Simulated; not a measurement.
Values are calculated unless marked as measured or tabulated.
Q: Neutral lawrencium: order these configurations by energy. Level of theory: Dirac Kohn-Sham, PBE, spin-unpolarised, spherical densities, finite nucleus; Fermi nuclear charge, rms radius of each element as measured or else 0.836 A^(1/3) + 0.57 fm (a radial shooting solver on a logarithmic mesh with Libxc functionals). Sub-shells are occupied by j as written (lower j first in brackets). [Rn] 5f14 6d(3/2: 1, 5/2: 0) 7s1 7p(1/2: 1, 3/2: 0); [Rn] 5f14 6d(3/2: 1, 5/2: 0) 7s2; [Rn] 5f14 6d(3/2: 2, 5/2: 0) 7s1; [Rn] 5f14 7s1 7p(1/2: 2, 3/2: 0); [Rn] 5f14 7s2 7p(1/2: 1, 3/2: 0).

A: From the lowest, in eV above it: [Rn] 5f14 6d(3/2: 1, 5/2: 0) 7s2 0.000; [Rn] 5f14 7s2 7p(1/2: 1, 3/2: 0) 0.175; [Rn] 5f14 6d(3/2: 1, 5/2: 0) 7s1 7p(1/2: 1, 3/2: 0) 3.430; [Rn] 5f14 6d(3/2: 2, 5/2: 0) 7s1 3.527; [Rn] 5f14 7s1 7p(1/2: 2, 3/2: 0) 3.939.

Cost: 5 timed runs behind this took 0.21 to 3.5 s of wall time each (median 0.23 s), on one thread (processor not recorded).
